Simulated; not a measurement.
The nuclear charge of the radium ion Ra2+ is varied continuously with 86 electrons held in [Rn]. All-electron calculation, scalar-relativistic Kohn-Sham, SCAN, spin-polarised, spherical densities, finite nucleus; meta-GGA in the generalised Kohn-Sham scheme; Fermi nuclear charge, rms radius 5.7211 fm. Program: a radial shooting solver on a logarithmic mesh with Libxc functionals. By the Hellmann-Feynman theorem dE/dZ = E(electron-nucleus)/Z, the electronic potential at the nucleus (averaged over a nucleus of fixed radius). The scalar-relativistic energy here is not variational (the density holds large components alone), so the two differ by a part that grows with Z.

Z = 87.5: E (hartree) -24607.3970; E(electron-nucleus)/Z (hartree) -706.264; HOMO 6p; e(HOMO) (eV) -23.317; <r> HOMO (bohr) 2.134
Z = 88: E (hartree) -24966.2209; E(electron-nucleus)/Z (hartree) -712.790; HOMO 6p; e(HOMO) (eV) -29.145; <r> HOMO (bohr) 2.053
Z = 88.5: E (hartree) -25328.4102; E(electron-nucleus)/Z (hartree) -719.348; HOMO 6p; e(HOMO) (eV) -35.303; <r> HOMO (bohr) 1.982
Z = 89: E (hartree) -25693.9840; E(electron-nucleus)/Z (hartree) -725.941; HOMO 6p; e(HOMO) (eV) -41.776; <r> HOMO (bohr) 1.917

The central difference of E at Z = 88 is -721.013 hartree, to compare with the third column; the second derivative is -13.5 hartree.

Timing: 4 timed runs behind this needed 0.24 to 0.26 s of wall time each, on one thread (processor not recorded).
